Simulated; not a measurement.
A set of 12 reactions (atomization), with CCSD(T)/CBS values in kJ/mol:

| reaction | ΔE |
| --- | --- |
| `N=C(O)[SiH2][SeH]` → C• + 5 H• + N• + O• + Se• + Si• | 3463.4 |
| `CB1[SiH2][SiH2]1` → B• + C• + 7 H• + 2 Si• | 3568.5 |
| `C=[C]1[SiH2][Zn]1` → 2 C• + 4 H• + Si• + Zn (atom) | 2452.2 |
| `C[CH]([AlH2])[AlH][SiH3]` → 2 Al• + 2 C• + 10 H• + Si• | 4713.4 |
| `O[Si](O)(F)[SiH2]F` → 2 F• + 4 H• + 2 O• + 2 Si• | 3936.1 |
| `[OH][AlH][CH2]S` → Al• + C• + 5 H• + O• + S• | 3052.1 |
| `[NH2][SnH]([F])[Cl]` → Cl• + F• + 3 H• + N• + Sn• | 2122.6 |
| `C=C=[N][AlH2]` → Al• + 2 C• + 4 H• + N• | 2997.7 |
| `[CH3][In-]1([CH3])[Br+][In-]([CH3])([CH3])[Br+]1` → 2 Br• + 4 C• + 12 H• + 2 In• | 6839.0 |
| `NC#CO` → 2 C• + 3 H• + N• + O• | 2778.0 |
| `C[CH](C)[Ga]([CH](C)C)[CH](C)C` → 9 C• + Ga• + 21 H• | 11970.7 |
| `N=C1CC1Cl` → 3 C• + Cl• + 4 H• + N• | 3530.0 |

Program: an electronic-structure code. Geometries: PBE0-D4/def2-TZVP. ΔE: electronic, gas phase. CBS: MP2 limit from def2 TZ/QZ plus the TZ coupled-cluster correction, frozen cores. This one scheme is used for every species, atoms too. DFT in def2-TZVPP. B3LYP here is the variant with VWN-RPA as its local correlation; programs differ in this. Open shells (•) are unrestricted, without spin–orbit coupling. Spin–orbit coupling would lower the free atoms: a little for Al, B, C, Cl, F, O, S, Si; clearly for Br, Ga, Se; strongly for In, Sn. Elements past krypton have def2 core potentials. Bonds to Br, Ga, In, Se, Sn, Zn are less sure, by a few kJ/mol each and by 10 to 20 or more in all where they break to atoms, as the def2 sets lack core-valence functions. Scalar relativity is left out up to krypton. One conformer a species, not always the lowest.

(1) Give the mean, mean absolute and largest difference (level minus CCSD(T)/CBS, kJ/mol) for: PBE-D4, r2SCAN-D4, PBE0-D4, B3LYP-D4, ωB97M-V, B2PLYP, PBE, PBE0, CCSD/def2-TZVPP, CCSD(T)/def2-TZVPP, HF/def2-QZVPP, SCS-MP2/def2-QZVPP, HF/CBS(def2), CCSD/CBS(def2). (An estimate is asked.)

The largest T1 diagnostic in the set is 0.022, for `C=[C]1[SiH2][Zn]1` (customary mark 0.02).

CCSD(T)/CBS is a level of theory with its own doubt, and the functionals carry their triple-zeta basis error, so these figures describe this set and don't rank the functionals.

Results:

(1) The program gave:
| level | mean | mean absolute | largest |
| --- | --- | --- | --- |
| PBE-D4 | 69.9 | 74.3 | 179.2 |
| r2SCAN-D4 | 6.3 | 23.0 | 41.0 |
| PBE0-D4 | -2.0 | 43.7 | -94.4 |
| B3LYP-D4 | -15.1 | 30.4 | -108.8 |
| ωB97M-V | 0.0 | 18.1 | -55.2 |
| B2PLYP | -60.7 | 60.7 | -169.3 |
| PBE | 42.4 | 66.4 | 161.0 |
| PBE0 | -25.7 | 45.3 | -113.5 |
| CCSD/def2-TZVPP | -181.9 | 181.9 | -373.0 |
| CCSD(T)/def2-TZVPP | -114.7 | 114.7 | -232.7 |
| HF/def2-QZVPP | -1183.9 | 1183.9 | -2924.0 |
| SCS-MP2/def2-QZVPP | 2.0 | 20.7 | -55.0 |
| HF/CBS(def2) | -1182.9 | 1182.9 | -2922.8 |
| CCSD/CBS(def2) | -67.2 | 67.2 | -140.2 |

Wall-clock times of runs on species here (7 to 31 atoms): PBE-D4/def2-TZVPP single point (12 runs), 1.2 to 15 s each on 2 to 11 threads, plus one NVIDIA H100 GPU for 2 of the runs; B3LYP-D4/def2-TZVPP single point (12 runs), 1.4 to 12 s each on 2 to 11 threads, plus one NVIDIA H100 GPU for 2 of the runs; B97M-V/def2-TZVPP single point (9 runs), 2.8 to 32 s each on 2 to 11 threads, plus one NVIDIA H100 GPU for 2 of the runs; wB97M-V/def2-TZVPP single point (12 runs), 3.8 to 25 s each on 2 to 11 threads, plus one NVIDIA H100 GPU for 2 of the runs; PBE0-D4/def2-TZVP relaxation (12 runs), 14 s to 2.2 min each on 2 to 11 threads, plus one NVIDIA H100 GPU for 2 of the runs; CCSD(T)/def2-TZVPP single point (11 runs), 18 s to 23 min each on 2 to 11 threads, plus one NVIDIA H100 GPU for 2 of the runs. They ran on various AMD EPYC, Arm Neoverse and Intel Xeon processors (where recorded). Some hosts and some GPUs were shared, and the program was a development build.
